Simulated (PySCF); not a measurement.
# Ionisation energy of Cm⁶³⁺ by level of theory

Cm⁶³⁺ [Ar] 3d10 4s2 4p3 (4S) → Cm⁶⁴⁺ [Ar] 3d10 4s2 4p2 (3P), as a difference of total energies. Computed with PySCF 2.14 in an uncontracted even-tempered set (18 s from 10 bohr⁻², ratio 2.5; 14 p from 14 bohr⁻², ratio 2.5; 7 d from 24 bohr⁻², ratio 2.5; 4 f from 63 bohr⁻², ratio 2.7; 4 g from 95 bohr⁻², ratio 2.7), with the spin-free X2C one-electron Hamiltonian (Gaussian nucleus). Correlated levels: outer shells: [Ne] frozen; virtual orbitals above 40 to 60 times the deepest correlated orbital energy dropped. The calculations carry no spin-orbit coupling.

| method | ionisation energy (eV) |
| --- | --- |
| UHF | 4442.1 |
| LDA | 4443.2 |
| PBE | 4442.6 |
| PBE0 | 4442.9 |
| r2SCAN | 4443.9 |
| BP86 | 4443.0 |
| revPBE | 4442.5 |
| MP2 (outer shells) | 4443.4 |
| SCS-MP2 (outer shells) | 4443.0 |

Spin-orbit coupling is strong in these open shells (close to jj coupling). The scalar numbers leave it out and a first-order estimate fails, so it can dominate the gap to the real levels.

Breit and QED terms and the two-electron picture change are absent.

For comparison: 4317 ± 19 eV (theoretical estimate listed by NIST; NIST Atomic Spectra Database, ionization energies).
